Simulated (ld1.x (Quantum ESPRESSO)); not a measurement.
# Pseudopotential generation for ytterbium: PAW, PBEsol, scalar-relativistic.

Input for ld1.x (Quantum ESPRESSO) 7.5:

```
&input
   title='Yb', zed=70., rel=1, dft='PBESOL', iswitch=3,
   config='[Xe] 4f14 5d0 6s0.5 6p0',
   nld=4, rlderiv=3.95, eminld=-7.0, emaxld=5.0, deld=0.02
 /
 &inputp
   pseudotype=3, lpaw=.true., tm=.true., lloc=-1, rcloc=1.80,
   nlcc=.true., new_core_ps=.true., rcore=0.60,
   which_augfun='BESSEL', rmatch_augfun=0.65,
   file_pseudopw='Yb.UPF', file_wfcaegen='ae.wfc', file_wfcncgen='nc.wfc', file_beta='beta', file_chi='chi', file_wfcusgen='us.wfc'
 /
8
5S  1  0   2.00   0.00  1.55  1.70  0.0
6S  2  0   0.50   0.00  1.55  1.70  0.0
5P  2  1   6.00   0.00  1.90  2.05  0.0
6P  3  1   0.00   0.00  1.90  2.05  0.0
5D  3  2   0.00   0.00  2.70  3.65  0.0
5D  3  2   0.00  -0.20  2.70  3.65  0.0
4F  4  3  14.00   0.00  0.70  0.90  0.0
4F  4  3   0.00   2.95  0.70  0.90  0.0
 &test
   configts(1)='4f14 5s2 5p6 5d0 6s0.5 6p0'
 /
```

Command:

```bash
ld1.x < Yb.in > Yb.out
```

Output (shortened: banner, matrices, multipoles, cross overlaps and the repeated all-electron block are left out):

```
Program LD1 v.7.5
     --------------------------- All-electron run ----------------------------

     Yb
     scalar relativistic calculation

     atomic number is 70.00
     dft =PBESOL   lsd =0 sic =0 latt =0  beta=0.20 tr2=1.0E-14
     Exchange-correlation= PBESOL
                           (   1   4  10   8   0   0   0)
     mesh =1269 r(mesh) =  99.63413 a.u. xmin = -7.00 dx = 0.01250
     1 Ry =  13.60569312 eV, c = 137.03599908

     n l     nl                  e(Ry)          e(Ha)          e(eV)
     1 0     1S 1( 2.00)     -4500.5204     -2250.2602    -61232.6994
     2 0     2S 1( 2.00)      -763.1622      -381.5811    -10383.3503
     2 1     2P 1( 6.00)      -672.7298      -336.3649     -9152.9548
     3 0     3S 1( 2.00)      -172.5933       -86.2967     -2348.2520
     3 1     3P 1( 6.00)      -145.3389       -72.6695     -1977.4370
     4 0     4S 1( 2.00)       -34.5530       -17.2765      -470.1178
     4 1     4P 1( 6.00)       -25.6080       -12.8040      -348.4144
     3 2     3D 1(10.00)      -112.1582       -56.0791     -1525.9905
     5 0     5S 1( 2.00)        -4.8252        -2.4126       -65.6507
     5 1     5P 1( 6.00)        -2.8007        -1.4003       -38.1054
     4 2     4D 1(10.00)       -13.8412        -6.9206      -188.3187
     4 3     4F 1(14.00)        -0.9997        -0.4999       -13.6018
     5 2     5D 1( 0.00)        -0.7183        -0.3592        -9.7736
     6 0     6S 1( 0.50)        -0.8897        -0.4448       -12.1048
     6 1     6P 1( 0.00)        -0.5793        -0.2896        -7.8815

     final scf error:  9.5E-15 reached in  28 iterations

     Etot =  -28110.003018 Ry,  -14055.001509 Ha, -382456.074747 eV

     Ekin =   30635.330948 Ry,   15317.665474 Ha,  416814.911603 eV
     Encl =  -69156.935724 Ry,  -34578.467862 Ha, -940928.044784 eV
     Eh   =   10987.964545 Ry,    5493.982273 Ha,  149498.873648 eV
     Exc  =    -576.362787 Ry,    -288.181394 Ha,   -7841.815214 eV

     normalization and overlap integrals

     s(1S/1S) =  1.000000  <r> =   0.0197  <r2> =    0.0005  r(max) =   0.0123
     s(2S/2S) =  1.000000  <r> =   0.0833  <r2> =    0.0082  r(max) =   0.0708
     s(2P/2P) =  1.000000  <r> =   0.0742  <r2> =    0.0067  r(max) =   0.0572
     s(3S/3S) =  1.000000  <r> =   0.2168  <r2> =    0.0537  r(max) =   0.1997
     s(3P/3P) =  1.000000  <r> =   0.2163  <r2> =    0.0542  r(max) =   0.1972
     s(4S/4S) =  1.000000  <r> =   0.4880  <r2> =    0.2690  r(max) =   0.4557
     s(4P/4P) =  1.000000  <r> =   0.5184  <r2> =    0.3060  r(max) =   0.4790
     s(3D/3D) =  1.000000  <r> =   0.1961  <r2> =    0.0451  r(max) =   0.1595
     s(5S/5S) =  1.000000  <r> =   1.2077  <r2> =    1.6445  r(max) =   1.0661
     s(5P/5P) =  1.000000  <r> =   1.4437  <r2> =    2.3770  r(max) =   1.2386
     s(4D/4D) =  1.000000  <r> =   0.5603  <r2> =    0.3647  r(max) =   0.4912
     s(4F/4F) =  1.000000  <r> =   0.7829  <r2> =    0.8463  r(max) =   0.4851
     s(5D/5D) =  1.000000  <r> =   2.5759  <r2> =    7.9833  r(max) =   1.8946
     s(6S/6S) =  1.000000  <r> =   3.3850  <r2> =   12.8901  r(max) =   2.9713
     s(6P/6P) =  1.000000  <r> =   4.3736  <r2> =   21.5123  r(max) =   3.8632

     ------------------------ End of All-electron run ------------------------

     --------------------- Generating PAW atomic setup --------------------

      Generating local potential from pseudized AE potential:
      Matching radius rcloc =   1.8000

      Local pseudo, rcloc= 1.780 Estimated cut-off energy=     7.58 Ry

      Computing core charge for nlcc:

       r > 0.61 : true rho core
      Core charge pseudized with two Bessel functions
      Integrated core pseudo-charge :  26.56
      Wfc-us  5S rcutus= 1.693  Estimated cut-off energy=    18.46 Ry
      Wfc-us  6S rcutus= 1.693  Estimated cut-off energy=    35.24 Ry
      Wfc-us  5P rcutus= 2.068  Estimated cut-off energy=    19.55 Ry
      Wfc-us  6P rcutus= 2.068  Estimated cut-off energy=    35.06 Ry
      Wfc-us  5D rcutus= 3.675  Estimated cut-off energy=     8.70 Ry
      Wfc-us  5D rcutus= 3.675  Estimated cut-off energy=    15.26 Ry
      Wfc-us  4F rcutus= 0.906  Estimated cut-off energy=   191.28 Ry
      Wfc-us  4F rcutus= 0.906  Estimated cut-off energy=   248.87 Ry

     Required augmentation: BESSEL   radius:    0.650000
     Suggested rho cutoff for augmentation: 360.62 Ry

     Estimated PAW energy =-1001.905547 Ryd

     ------------------- End of pseudopotential generation -------------------

     Computing logarithmic derivative in   3.93643
     Computing logarithmic derivative in   3.93643
     Computing the partial wave expansion
     R is outside the sphere for l=    0 j= 0.00
     R is outside the sphere for l=    0 j= 0.00
     R is outside the sphere for l=    1 j= 0.00
     R is outside the sphere for l=    1 j= 0.00
     R is outside the sphere for l=    2 j= 0.00
     R is outside the sphere for l=    2 j= 0.00
     R is outside the sphere for l=    3 j= 0.00
     R is outside the sphere for l=    3 j= 0.00

     ---------------------- Testing the pseudopotential ----------------------

     Yb
     scalar relativistic calculation

     atomic number is 70.00   valence charge is 24.00
     dft = SLA  PW   PSX  PSC   lsd =0 sic =0 latt =0  beta=0.20 tr2=1.0E-14
     mesh =1269 r(mesh) =  99.63413 xmin = -7.00 dx = 0.01250

     n l     nl             e AE (Ry)        e PS (Ry)    De AE-PS (Ry)
     4 3     4F   1(14.00)       -0.99971       -0.99953       -0.00018
     1 0     5S   1( 2.00)       -4.82524       -4.82548        0.00024
     2 1     5P   1( 6.00)       -2.80069       -2.80070        0.00001
     3 2     5D   1( 0.00)       -0.71834       -0.71824       -0.00011
     2 0     6S   1( 0.50)       -0.88968       -0.88972        0.00004
     3 1     6P   1( 0.00)       -0.57928       -0.57932        0.00004

     eps = 1.2E-15  iter = 30

     Etot =  -28110.003018 Ry,  -14055.001509 Ha, -382456.074747 eV
     Etotps = -1001.905554 Ry,    -500.952777 Ha,  -13631.619500 eV

     Ekin =     892.465522 Ry,     446.232761 Ha,   12142.612009 eV
     Encl =   -1779.803173 Ry,    -889.901587 Ha,  -24215.455795 eV
     Ehrt =     461.795591 Ry,     230.897796 Ha,    6283.049103 eV
     Ecxc =    -576.363493 Ry,    -288.181747 Ha,   -7841.824817 eV
     (Ecc =    -111.469834 Ry,     -55.734917 Ha,   -1516.624351 eV)

     ---------------------- End of pseudopotential test ----------------------
```

The ghost test of this file was not conclusive. Its overlap operator is not positive definite in a basis up to 400 Ry (lowest eigenvalue p -0.03, d -8.35), so the file is unfit for use: the generalised eigenproblem breaks down once the basis is large enough, and its test numbers describe a broken file.

Generation and configuration tests took about 2.2 s on one core of a shared server CPU.

Transferability test of the new file with ld1.x, input:

```
&input
   title='Yb', zed=70., rel=1, dft='PBESOL', iswitch=2,
   config='[Xe] 4f14 5d0 6s0.5 6p0'
 /
 &test
   file_pseudo='Yb.UPF', nconf=8,
   configts(1)='4f14 5s2 5p6 5d0 6s0.5 6p0',
   configts(2)='4f14 5s2 5p6 5d0 6s2 6p0',
   configts(3)='4f14 5s2 5p6 5d0 6s1 6p0',
   configts(4)='4f14 5s2 5p6 5d0 6s0 6p0',
   configts(5)='4f14 5s2 5p6 5d0 6s0 6p2',
   configts(6)='4f12 5s2 5p6 5d0 6s0 6p0',
   configts(7)='4f13 5s2 5p6 5d0 6s2 6p0',
   configts(8)='4f13 5s2 5p6 5d1 6s1 6p0'
 /
```

```bash
ld1.x < Yb.test.in > Yb.test.out
```

Pseudopotential blocks of its output, shortened (energy terms left out):

```
     ---------------------- Testing the pseudopotential ----------------------

     n l     nl             e AE (Ry)        e PS (Ry)    De AE-PS (Ry)
     4 3     4F   1(14.00)       -0.99971       -0.99953       -0.00018
     1 0     5S   1( 2.00)       -4.82524       -4.82548        0.00025
     2 1     5P   1( 6.00)       -2.80069       -2.80070        0.00001
     3 2     5D   1( 0.00)       -0.71834       -0.71824       -0.00011
     2 0     6S   1( 0.50)       -0.88968       -0.88972        0.00004
     3 1     6P   1( 0.00)       -0.57928       -0.57932        0.00004

     eps = 7.8E-16  iter = 29

     Etot =  -28110.003018 Ry,  -14055.001509 Ha, -382456.074747 eV
     Etotps = -1001.905554 Ry,    -500.952777 Ha,  -13631.619506 eV

     ---------------------- End of pseudopotential test ----------------------
```

The test run then stopped with an error in new_paw_hamiltonian: “negative rho”.
